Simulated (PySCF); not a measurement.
## Removing the step error of a finite difference

System: H3ClOS2Si, singlet, at a GFN2-xTB geometry, atoms displaced at random by about 0.08 Å a coordinate. Level: HF/6-31G, gradient run with PySCF. Sums are taken with unrounded values, so a last digit can differ.

Central differences of the energy along z of atom 3 gave a gradient component of -0.004302 Eh/bohr at step 0.05 and -0.004438 Eh/bohr at step 0.2 (atomic units).

Question: Extrapolate to zero step.

Answer: The leading error of a symmetric difference goes as h², so A(h) = A0 + c h². Then c = (-0.004438 - (-0.004302))/(0.2² - 0.05²) = -0.00363 (atomic units) and A0 = -0.004302 - c × 0.05² = -0.004292 Eh/bohr. The analytic value from the same program and level is -0.004292 Eh/bohr: the smaller step missed it by -0.000009, the extrapolation by 0.000000.
